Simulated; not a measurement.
One change: `N[CH2][Zn][F]` becomes `[F][Zn][CH2][SeH]`.

PBE0-D4/def2-TZVP geometries, multiplicity 1. Each molecule was computed in one conformer, which needn't be the lowest.

Scalar relativity is left out up to krypton. Spin–orbit coupling is left out; it splits and shifts lone-pair levels of the heavy atoms by tenths of an eV.

| property | `N[CH2][Zn][F]` |
| --- | --- |
| HOMO energy (ωB97M-V/def2-TZVPP) / eV | -9.24 |
| LUMO energy (PBE0/def2-TZVPP) / eV | -0.50 |
| HOMO energy (PBE/def2-TZVPP) / eV | -5.53 |
| HOMO energy (B3LYP/def2-TZVPP) / eV | -6.72 |
| LUMO energy (B3LYP/def2-TZVPP) / eV | -0.85 |
| LUMO energy (ωB97M-V/def2-TZVPP) / eV | 0.99 |

Question: What does the change do to each property? (An estimate is asked.)

Answer: the program gave:
```tsv
property	`[F][Zn][CH2][SeH]`	shift
HOMO energy (ωB97M-V/def2-TZVPP) / eV	-8.97	0.27
LUMO energy (PBE0/def2-TZVPP) / eV	-0.99	-0.49
HOMO energy (PBE/def2-TZVPP) / eV	-5.61	-0.08
HOMO energy (B3LYP/def2-TZVPP) / eV	-6.55	0.17
LUMO energy (B3LYP/def2-TZVPP) / eV	-1.32	-0.47
LUMO energy (ωB97M-V/def2-TZVPP) / eV	0.60	-0.39
```

With PBE0 the HOMO rises by 0.14 eV and the LUMO falls by 0.49 eV, so the gap narrows by about 0.63 eV. PBE moves the HOMO by -0.08 eV and ωB97M-V by 0.27 eV.

B3LYP here is the variant with VWN-RPA as its local correlation; programs differ in this.

Positive LUMOs are unbound, so they and the gaps depend on the basis.

Wall times of runs on species here (7 to 8 atoms): PBE0-D4/def2-TZVPP single point (2 runs), 2.3 to 3.1 s each; B97M-V/def2-TZVPP single point, 6 s; wB97M-V/def2-TZVPP single point (2 runs), 8.5 to 11 s each; PBE0-D4/def2-TZVP relaxation (2 runs), 17 to 33 s each; PBE0-D4/def2-TZVP vibrational analysis, 2.5 min. They ran on 4 threads of Arm Neoverse V1 (where recorded). Some hosts were shared, and the program was a development build.
